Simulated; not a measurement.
Reactions of Cl₂F₂H₃NSi₂, SMILES `F[SiH2]N[Si](F)(Cl)Cl`.

Gas-phase electronic energies from the program, PBE0-D4/def2-TZVP geometries. CCSD(T)/CBS adds triple-zeta CCSD(T) − MP2 to the extrapolated MP2 energy (def2 sets, frozen cores). This one scheme is used for every species. Functionals use def2-TZVPP. B3LYP here is the variant with VWN-RPA as its local correlation; programs differ in this. For Ge outer-core shells are correlated without core-valence functions, which leaves a few kJ/mol of doubt a bond. Scalar relativity is left out up to krypton. Each species was taken in one conformer, which may not be the lowest.

| reaction | CCSD(T)/CBS(def2) (kcal/mol) |
| --- | --- |
| `F[SiH2]N[Si](F)(Cl)Cl` + `[SiH3]P` → `F[SiH2]P[SiH3]` + `N[Si](F)(Cl)Cl` | 11.3 |
| `F[SiH2]N[Si](F)(Cl)Cl` + CH₃SH → `CS[Si](F)(Cl)Cl` + `N[SiH2]F` | ? |
| `F[SiH2]N[Si](F)(Cl)Cl` + `O=CO[SiH3]` → `O=C(O[SiH3])[SiH2]F` + `N[Si](F)(Cl)Cl` | 21.0 |
| `F[SiH2]N[Si](F)(Cl)Cl` + `CC(=O)O[SiH](F)F` → `CC(=O)O[Si](F)(Cl)Cl` + `F[SiH2]N[SiH](F)F` | 1.7 |
| `F[SiH2]N[Si](F)(Cl)Cl` + `[OH][GeH3]` → `F[Si](Cl)(Cl)[O][GeH3]` + `N[SiH2]F` | -15.4 |
| `F[SiH2]N[Si](F)(Cl)Cl` + `O[SiH](O)[SiH3]` → `F[Si]([SiH3])(Cl)Cl` + `O[SiH](O)N[SiH2]F` | ? |
| `F[SiH2]N[Si](F)(Cl)Cl` + `O[SiH](O)F` → `O[SiH](F)O[SiH2]F` + `N[Si](F)(Cl)Cl` | -13.1 |

(1) Fill in the missing values. (Estimate.)

Largest T1 diagnostic: 0.016, for `O=CO[SiH3]`.

Results:

(1) The calculation gave: `F[SiH2]N[Si](F)(Cl)Cl` + CH₃SH → `CS[Si](F)(Cl)Cl` + `N[SiH2]F`: +2.3 kcal/mol; `F[SiH2]N[Si](F)(Cl)Cl` + `O[SiH](O)[SiH3]` → `F[Si]([SiH3])(Cl)Cl` + `O[SiH](O)N[SiH2]F`: -4.0 kcal/mol.

Wall-clock times of runs on species here (6 to 12 atoms): PBE0-D4/def2-TZVPP single point (19 runs), 0.35 to 14 s each on 2 to 4 threads, plus one NVIDIA H100 GPU for 4 of the runs; PBE0-D4/def2-TZVP vibrational analysis (17 runs), 7.5 s to 3.6 min each on 2 to 4 threads, plus one NVIDIA H100 GPU for 5 of the runs. They ran on various AMD EPYC, Arm Neoverse and Intel Xeon processors (where recorded). Some hosts and some GPUs were shared with other jobs. The program was a development build.
